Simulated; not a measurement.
Removal energies from the astatine ion At4+, [Hg] 6p(1/2: 1, 3/2: 0), by Delta-SCF beside the eigenvalue of the level emptied. Calculated with a radial shooting solver on a logarithmic mesh with Libxc functionals: Dirac Kohn-Sham, relativistic LDA (MacDonald-Vosko exchange, VWN5 correlation), spin-unpolarised, spherical densities, finite nucleus; Fermi nuclear charge, rms radius of each element as measured or else 0.836 A^(1/3) + 0.57 fm. Sub-shells are occupied by j as written (lower j first in brackets).

| removed from | final configuration | Delta-SCF (eV) | -eigenvalue (eV) |
|---|---|---|---|
| 6p1/2 | [Hg] | 50.968 | 45.550 |
| 6s1/2 | [Xe] 4f14 5d10 6s1 6p(1/2: 1, 3/2: 0) | 63.779 | 57.740 |
| 5d5/2 | [Xe] 4f14 5d(3/2: 4, 5/2: 5) 6s2 6p(1/2: 1, 3/2: 0) | 88.111 | 79.318 |
| 5d3/2 | [Xe] 4f14 5d(3/2: 3, 5/2: 6) 6s2 6p(1/2: 1, 3/2: 0) | 92.296 | 83.318 |

Run times: 5 timed runs behind this took 0.12 to 0.15 s of wall time each (median 0.13 s), on one thread (processor not recorded).
